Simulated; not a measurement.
Born–Oppenheimer molecular dynamics of CH₉NSSi₂ (14 atoms, charge 0, multiplicity 1). It starts from a rough guess of a transition structure, not a stationary point.

Computed with UKS PBE0-D4/STO-3G.

* ensemble: NVE (velocity Verlet)
* time step: 0.5 fs
* steps asked: 150
* starting velocities drawn for: 300 K
* seed: 135567

Frames 5 fs apart, positions in Å, forces in eV/Å.

Velocities at 10.0 fs (Å/ps):

```
Si 2.88 -5.43 5.22
N -3.59 8.20 -13.68
C -6.14 3.41 1.93
S 2.15 -3.54 1.46
H -14.81 59.77 -9.21
H 9.81 -4.41 -19.47
Si -0.10 1.71 2.05
H 7.09 -17.12 -33.02
H -11.07 -1.93 12.46
H 7.53 20.85 -18.19
H -21.90 -1.31 -0.86
H 6.39 14.76 -7.07
H -13.54 0.72 6.42
H 7.62 -9.46 -12.91
```

```xyz
14
Properties=species:S:1:pos:R:3:forces:R:3 time_fs=10.0 energy_less_start_eV=-0.330 T=512
Si -0.771 0.710 -0.536 0.09 -3.34 0.07
N 0.443 0.166 0.929 -2.25 -1.43 0.66
C -0.096 -0.823 2.016 -0.47 1.20 -2.19
S -0.528 2.564 0.302 -0.42 0.80 -0.43
H 0.285 1.523 0.940 0.70 1.11 1.50
H -2.073 -0.134 -0.402 1.61 1.24 -0.09
Si 0.290 -0.002 -2.490 -1.27 1.43 0.32
H 1.338 -0.267 0.658 1.16 -0.33 -0.79
H -1.078 -0.437 2.287 -0.38 0.04 0.38
H 0.510 -0.921 2.915 0.64 0.27 0.19
H -0.247 -1.817 1.570 0.08 -0.21 0.06
H 1.683 0.361 -2.580 0.06 -0.20 0.17
H -0.391 0.819 -3.497 0.34 -0.55 0.09
H 0.080 -1.395 -2.805 0.10 -0.02 0.06
14
Properties=species:S:1:pos:R:3:forces:R:3 time_fs=15.0 energy_less_start_eV=-0.772 T=797
Si -0.753 0.669 -0.510 3.79 -0.85 -0.12
N 0.420 0.186 0.867 0.10 -3.02 1.42
C -0.133 -0.795 2.000 0.63 1.22 -1.51
S -0.522 2.554 0.306 -1.34 2.47 -0.82
H 0.348 1.858 1.088 0.35 -0.19 0.37
H -1.926 -0.052 -0.490 -2.05 -0.75 0.37
Si 0.285 0.012 -2.479 -0.39 0.55 0.45
H 1.303 -0.316 0.478 -1.16 0.24 0.49
H -1.120 -0.439 2.373 0.61 0.25 -0.17
H 0.608 -0.805 2.848 -0.68 -0.19 -0.79
H -0.324 -1.813 1.601 0.40 0.03 0.26
H 1.685 0.403 -2.593 -0.32 -0.22 0.18
H -0.423 0.769 -3.468 -0.03 0.03 -0.49
H 0.133 -1.398 -2.844 0.08 0.43 0.36
14
Properties=species:S:1:pos:R:3:forces:R:3 time_fs=20.0 energy_less_start_eV=-0.929 T=898
Si -0.710 0.618 -0.485 -0.46 -0.41 -0.24
N 0.390 0.160 0.831 -0.19 -2.70 1.18
C -0.159 -0.744 1.948 0.90 0.07 -1.23
S -0.523 2.560 0.305 -0.03 1.90 0.44
H 0.446 2.191 1.285 -1.48 0.08 -1.68
H -2.067 -0.032 -0.504 0.92 0.74 0.32
Si 0.276 0.031 -2.465 -0.93 1.07 -0.10
H 1.141 -0.386 0.346 0.45 -0.63 0.61
H -1.069 -0.376 2.434 -0.18 0.47 -0.36
H 0.626 -0.729 2.688 0.53 -0.24 0.95
H -0.325 -1.807 1.680 -0.10 0.16 -0.23
H 1.646 0.405 -2.567 0.52 0.21 0.09
H -0.445 0.708 -3.525 0.16 0.01 0.05
H 0.201 -1.345 -2.811 -0.11 -0.73 0.20
14
Properties=species:S:1:pos:R:3:forces:R:3 time_fs=25.0 energy_less_start_eV=-0.827 T=833
Si -0.668 0.566 -0.463 -1.96 2.19 -0.62
N 0.360 0.087 0.812 2.38 -2.15 -1.13
C -0.166 -0.691 1.885 0.91 -1.20 3.90
S -0.529 2.582 0.303 -3.24 1.86 -3.14
H 0.347 2.497 1.242 1.80 -1.22 1.50
H -2.095 0.096 -0.446 1.06 0.31 0.15
Si 0.261 0.058 -2.451 0.55 -0.51 -0.77
H 1.058 -0.556 0.362 0.51 0.18 0.45
H -1.027 -0.224 2.402 0.03 -0.14 -0.49
H 0.668 -0.708 2.649 -0.90 -0.11 -0.19
H -0.350 -1.769 1.708 -0.59 0.11 -0.38
H 1.674 0.439 -2.515 -0.55 0.01 0.08
H -0.435 0.654 -3.579 0.12 0.05 0.29
H 0.248 -1.391 -2.716 -0.11 0.62 0.35
14
Properties=species:S:1:pos:R:3:forces:R:3 time_fs=30.0 energy_less_start_eV=-0.857 T=853
Si -0.637 0.533 -0.445 0.62 4.34 -0.88
N 0.368 -0.021 0.776 4.44 -1.92 -1.75
C -0.162 -0.662 1.886 -2.33 -1.73 2.67
S -0.553 2.616 0.286 0.56 0.26 0.43
H 0.446 2.553 1.313 -1.42 -0.65 -1.84
H -1.990 0.271 -0.346 -1.91 -0.94 0.12
Si 0.249 0.081 -2.443 0.28 -0.38 0.21
H 1.108 -0.715 0.464 -0.20 1.05 -0.34
H -1.003 -0.083 2.280 -0.32 -0.08 0.32
H 0.595 -0.720 2.651 0.59 -0.24 1.09
H -0.500 -1.701 1.667 -0.25 0.12 0.44
H 1.621 0.486 -2.448 0.29 0.21 -0.07
H -0.409 0.617 -3.589 -0.31 0.25 -0.25
H 0.269 -1.349 -2.556 -0.06 -0.28 -0.15
14
Properties=species:S:1:pos:R:3:forces:R:3 time_fs=35.0 energy_less_start_eV=-1.314 T=1147
Si -0.608 0.535 -0.434 -2.74 3.19 0.52
N 0.439 -0.155 0.719 -0.38 0.17 1.47
C -0.192 -0.662 1.943 -0.28 -0.23 0.36
S -0.577 2.653 0.266 -2.02 -0.62 -2.41
H 0.369 2.445 1.114 1.92 -0.53 1.57
H -2.123 0.266 -0.236 2.07 -0.33 -0.38
Si 0.239 0.102 -2.435 0.21 -0.15 -0.37
H 1.209 -0.745 0.458 1.18 -1.01 -0.73
H -1.016 0.030 2.215 0.52 -0.04 0.35
H 0.546 -0.777 2.795 -0.88 0.06 -0.82
H -0.704 -1.622 1.717 0.25 -0.28 0.68
H 1.605 0.572 -2.396 -0.03 -0.04 -0.21
H -0.432 0.622 -3.622 0.12 -0.20 0.44
H 0.277 -1.343 -2.425 0.06 -0.01 -0.45
14
Properties=species:S:1:pos:R:3:forces:R:3 time_fs=40.0 energy_less_start_eV=-1.165 T=1051
Si -0.597 0.563 -0.419 1.69 1.58 0.74
N 0.517 -0.296 0.680 -1.20 0.00 1.47
C -0.232 -0.671 2.002 0.46 -0.23 -2.97
S -0.608 2.684 0.236 1.95 -2.38 0.84
H 0.490 2.268 1.054 -1.51 1.17 -1.02
H -1.922 0.164 -0.197 -1.21 -0.74 0.06
Si 0.232 0.120 -2.428 0.73 -0.56 0.41
H 1.390 -0.848 0.355 -2.03 0.59 0.94
H -0.938 0.145 2.227 0.25 0.14 0.02
H 0.398 -0.830 2.860 1.03 0.05 0.71
H -0.862 -1.586 1.907 0.24 0.11 -0.17
H 1.588 0.650 -2.393 -0.27 -0.22 -0.28
H -0.450 0.598 -3.588 -0.24 0.09 -0.28
H 0.297 -1.339 -2.399 0.10 0.42 -0.46
14
Properties=species:S:1:pos:R:3:forces:R:3 time_fs=45.0 energy_less_start_eV=-0.704 T=754
Si -0.576 0.604 -0.398 0.79 -2.08 1.14
N 0.559 -0.426 0.671 -6.18 3.66 2.59
C -0.256 -0.684 2.018 2.93 0.19 -0.53
S -0.629 2.699 0.208 -0.93 -1.30 -0.91
H 0.422 2.305 0.882 1.53 0.40 1.21
H -1.871 -0.077 -0.164 0.40 0.73 -0.26
Si 0.230 0.136 -2.419 -0.41 0.48 -0.35
H 1.345 -0.964 0.374 1.29 -1.56 -0.25
H -0.794 0.266 2.242 -0.02 -0.55 -0.32
H 0.379 -0.855 2.948 -0.06 0.23 -1.35
H -0.969 -1.537 2.058 -0.01 0.25 -0.80
H 1.539 0.692 -2.454 0.55 0.14 -0.24
H -0.506 0.584 -3.585 0.03 0.02 0.22
H 0.341 -1.279 -2.476 0.11 -0.63 -0.16
14
Properties=species:S:1:pos:R:3:forces:R:3 time_fs=50.0 energy_less_start_eV=-0.813 T=824
Si -0.546 0.629 -0.368 0.71 -4.08 0.75
N 0.522 -0.511 0.697 -1.42 1.54 0.45
C -0.232 -0.693 2.011 0.73 0.56 -2.03
S -0.653 2.703 0.177 1.56 -1.17 1.01
H 0.548 2.488 0.876 -1.20 0.69 -0.63
H -1.808 -0.174 -0.178 0.49 1.47 -0.27
Si 0.226 0.153 -2.413 1.01 -0.34 -0.82
H 1.294 -1.223 0.436 -1.85 1.32 0.29
H -0.664 0.296 2.201 -0.45 0.08 0.22
H 0.420 -0.855 2.850 0.88 -0.65 0.84
H -1.065 -1.433 2.043 0.35 0.00 -0.28
H 1.563 0.745 -2.568 -0.61 -0.23 0.00
H -0.568 0.581 -3.546 -0.06 0.13 0.21
H 0.403 -1.299 -2.589 -0.14 0.68 0.26
14
Properties=species:S:1:pos:R:3:forces:R:3 time_fs=55.0 energy_less_start_eV=-1.092 T=1003
Si -0.506 0.622 -0.331 3.29 -2.23 -0.21
N 0.449 -0.556 0.732 -0.28 3.44 -2.08
C -0.186 -0.691 1.981 -0.70 0.52 2.63
S -0.670 2.699 0.150 0.49 -0.40 0.60
H 0.528 2.785 0.807 -0.33 -0.09 -0.31
H -1.732 0.001 -0.243 -2.35 -0.21 0.12
Si 0.229 0.169 -2.414 0.15 0.36 -0.27
H 1.006 -1.369 0.494 0.40 -0.50 -1.13
H -0.612 0.310 2.210 0.24 -0.26 0.62
H 0.552 -0.964 2.804 -1.20 -0.01 -0.67
H -1.090 -1.342 1.967 0.30 -0.54 0.48
H 1.498 0.767 -2.688 0.33 0.29 0.02
H -0.647 0.609 -3.463 -0.26 0.16 -0.01
H 0.439 -1.222 -2.651 -0.09 -0.53 0.19
14
Properties=species:S:1:pos:R:3:forces:R:3 time_fs=60.0 energy_less_start_eV=-1.220 T=1085
Si -0.447 0.595 -0.297 -2.46 -0.80 -1.35
N 0.375 -0.554 0.730 2.31 0.83 -3.55
C -0.160 -0.682 1.993 -2.89 -0.89 2.92
S -0.684 2.692 0.128 -0.20 -0.25 0.32
H 0.478 3.098 0.685 0.36 -0.51 -0.12
H -1.978 0.213 -0.291 2.28 0.59 0.05
Si 0.234 0.187 -2.417 0.06 0.27 -0.53
H 0.723 -1.475 0.363 -0.28 0.96 -0.17
H -0.525 0.287 2.356 0.15 0.17 0.34
H 0.524 -1.107 2.705 0.87 -0.26 0.99
H -1.049 -1.352 1.990 -0.19 0.01 0.45
H 1.473 0.837 -2.798 -0.11 0.01 0.20
H -0.769 0.665 -3.365 0.25 -0.21 0.33
H 0.451 -1.224 -2.666 -0.14 0.07 0.12
14
Properties=species:S:1:pos:R:3:forces:R:3 time_fs=65.0 energy_less_start_eV=-0.963 T=919
Si -0.405 0.564 -0.275 -2.07 4.82 -3.81
N 0.337 -0.535 0.682 1.62 -2.72 2.32
C -0.176 -0.691 2.065 1.10 -1.84 1.14
S -0.700 2.682 0.107 1.62 0.33 0.95
H 0.505 3.272 0.545 -1.00 -1.18 -0.65
H -1.840 0.515 -0.327 -0.54 -0.99 0.02
Si 0.240 0.208 -2.424 0.32 -0.17 0.39
H 0.381 -1.456 0.157 0.25 0.54 1.07
H -0.397 0.276 2.565 0.03 -0.30 -0.52
H 0.574 -1.247 2.715 -0.46 0.89 -0.68
H -1.052 -1.365 2.110 -0.47 0.46 -0.03
H 1.435 0.914 -2.863 -0.22 -0.19 0.20
H -0.856 0.685 -3.215 -0.11 -0.07 -0.33
H 0.431 -1.222 -2.655 -0.06 0.41 -0.06
```

Of the whole run (75 fs, mean temperature of the second half 899 K): The conserved energy stayed within 0.26 meV per atom of its start (net change 0.022 meV per atom), so the integration is sound. The system heated up, since it started high on the potential surface and ran downhill. A run of 0.075 ps of so small a system gives no equilibrium averages. The orbitals stay closed-shell, which can raise the energy where a bond breaks towards radicals; this wasn't checked here. Limits of this set-up: minimal basis.

The run took 11 min on 1 CPU thread of a shared host.
